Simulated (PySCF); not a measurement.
# Computed spin Hamiltonian

Compound: C3H5O3S (doublet state).
SMILES with atom numbers: `[CH3:1][S@@:2](=[O:3])[CH:4][C:5](=[O:6])[OH:7]` (hydrogens: H8, H9, H10 on C1; H11 on C4; H12 on O7)

Cartesian coordinates in Å at the GFN2-xTB level; atoms count from 1:
```xyz
12
C3H5O3S angstrom
C     -1.657    0.655    0.485
S     -1.045   -1.053    0.101
O     -1.940   -1.615   -0.905
C      0.469   -0.670   -0.665
C      1.477   -0.030    0.112
O      1.311    0.427    1.233
O      2.662    0.072   -0.527
H     -1.826    1.179   -0.449
H     -0.890    1.127    1.087
H     -2.583    0.547    1.039
H      0.732   -1.186   -1.572
H      3.293    0.547    0.035
```

The hyperfine couplings belong to this conformer and change with its torsions.

Level of theory: UKS B3LYP, pcH-1 on C H O S, non-relativistic, mean-field spin-orbit, GIAO (PySCF 2.14.0). One conformer (not necessarily the lowest) at the GFN2-xTB geometry, without solvent, vibrations or thermal averaging. Couplings are sensitive to structure, and on GFN2-xTB geometries they can be far from those on DFT ones. No stability test was run, so a lower SCF solution isn't excluded.

| Property | Result |
| --- | --- |
| g1, g2, g3 | 2.00226, 2.00407, 2.00720 |
| g_iso | 2.00451 |
| Form of g | rhombic: the two nearest values differ by 37 % of g3 − g1 |
| ⟨S²⟩ | 0.7566 (exact 0.7500) |
| α and β electrons | 32, 31 |
| Total energy | -741.12636 Eh |

Isotropic coupling and dipolar principal values T1 to T3, in G; ρ(0) is the spin density at the nucleus (MHz turned into gauss with g_iso; 10 G = 1 mT):

| atom | isotope | a_iso | of which spin–orbit | T1 | T2 | T3 | Mulliken spin population | ρ(0) (bohr⁻³) |
| --- | --- | --- | --- | --- | --- | --- | --- | --- |
| C1 | 13C | 25.6 | 0.0 | -3.5 | -3.2 | 6.8 | 0.09 | 0.0639 |
| S2 | 33S | 22.3 | -0.1 | -5.7 | -4.0 | 9.7 | 0.09 | 0.1827 |
| O3 | 17O | -1.5 | -0.1 | -10.1 | 4.5 | 5.7 | 0.07 | 0.0064 |
| C4 | 13C | 18.6 | 0.0 | -19.9 | -19.7 | 39.6 | 0.68 | 0.0464 |
| C5 | 13C | -10.1 | 0.0 | -1.4 | -0.1 | 1.4 | -0.04 | -0.0253 |
| O6 | 17O | -3.0 | -0.1 | -14.0 | 7.0 | 7.1 | 0.13 | 0.0134 |
| O7 | 17O | 0.3 | 0.0 | -2.8 | 1.1 | 1.6 | 0.02 | -0.0015 |
| H8 | 1H | -0.3 | 0.0 | -1.8 | -0.3 | 2.1 | 0.01 | -0.0002 |
| H9 | 1H | -2.5 | 0.0 | -2.0 | 0.2 | 1.8 | 0.00 | -0.0016 |
| H10 | 1H | -1.4 | 0.0 | -1.9 | -0.7 | 2.5 | 0.00 | -0.0009 |
| H11 | 1H | -16.1 | 0.0 | -9.1 | -0.6 | 9.7 | -0.03 | -0.0101 |
| H12 | 1H | -1.1 | 0.0 | -0.8 | -0.8 | 1.6 | 0.00 | -0.0007 |

Largest spin populations (Mulliken): C4 (+0.68), O6 (+0.13), C1 (+0.09) and S2 (+0.09). No atom but C4 exceeds +0.15. The angles at C4 add up to 357.1°, so it is nearly planar; its axial dipolar tensor and the negative coupling of its proton fit spin in a p orbital normal to that plane.

Axes: g2 points within 14° of the S2–C4 bond.

Under fast tumbling the dipolar parts average out, and these isotropic splittings remain: 1 × 1H (H11, I = 1/2, 2 lines) with 1.61 mT, 3 × 1H (H8/H9/H10, I = 1/2, 4 lines) with 0.14 mT and 1 × 1H (H12, I = 1/2, 2 lines) with 0.11 mT.

Nuclei that the bonding pattern makes equivalent are averaged, as if the motion that swaps them (rotation, inversion, ring flip) were fast. The three 1H nuclei of mean -3.9 MHz run from -7.1 to -0.8 MHz in the frozen geometry.

The 13C coupling of C1 (71.8 MHz) shows only in satellite lines or after enrichment, since that isotope makes up about 1.07 % of natural carbon.

The 33S coupling of S2 (62.6 MHz) shows only in satellite lines or after enrichment, since that isotope makes up about 0.76 % of natural sulfur.

The PySCF run behind this (12 atoms in its input) took 57 s of wall time on one thread of Arm Neoverse V1, with a peak memory of 0.9 GiB. The host was shared, so the time is rough.
